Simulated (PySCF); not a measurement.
Al(H)(Me)2(PH3) (C2H10AlP), SMILES P.[CH3][AlH][CH3] (of its parts, which are bonded in the computed structure), neutral, multiplicity 1. Atoms are numbered in the order given.

```xyz
14

Al     0.7602     0.5231     0.0000
H      0.5266     2.1087     0.0000
C      1.2629    -0.3445     1.7076
H      0.7119     0.0547     2.5769
H      2.3356    -0.1739     1.9144
H      1.1186    -1.4392     1.6908
C      1.2629    -0.3445    -1.7076
H      2.3356    -0.1739    -1.9144
H      0.7119     0.0547    -2.5769
H      1.1186    -1.4392    -1.6908
P     -1.7702    -0.0668     0.0000
H     -2.5825     0.3847     1.0724
H     -2.1787    -1.4267     0.0000
H     -2.5825     0.3847    -1.0724
```

Coordinates come from a B3LYP-D3(BJ)/def2-SVP optimisation.

Calculation: CAM-B3LYP/def2-TZVP in PySCF.

ESP charges are fitted to the potential on shells at 1.4 to 2.0 van der Waals radii. Atomic charges (e):

```tsv
atom	ESP fit	meta-Löwdin
Al1	0.91	0.54
H2	-0.38	-0.18
C3	-0.80	-0.65
H4	0.13	(withheld)
H5	0.16	(withheld)
H6	0.14	(withheld)
C7	-0.80	-0.65
H8	0.16	(withheld)
H9	0.13	(withheld)
H10	0.14	(withheld)
P11	0.07	(withheld)
H12	0.05	(withheld)
H13	0.05	(withheld)
H14	0.05	(withheld)
```

**Question.** Some entries are withheld; supply them. (The exact figures need the calculation; the answer reports its results.)

**Answer.** 
- H4, meta-Löwdin: 0.11
- H5, meta-Löwdin: 0.12
- H6, meta-Löwdin: 0.10
- H8, meta-Löwdin: 0.12
- H9, meta-Löwdin: 0.11
- H10, meta-Löwdin: 0.10
- P11, meta-Löwdin: 0.20
- H12, meta-Löwdin: 0.03
- H13, meta-Löwdin: 0.02
- H14, meta-Löwdin: 0.03
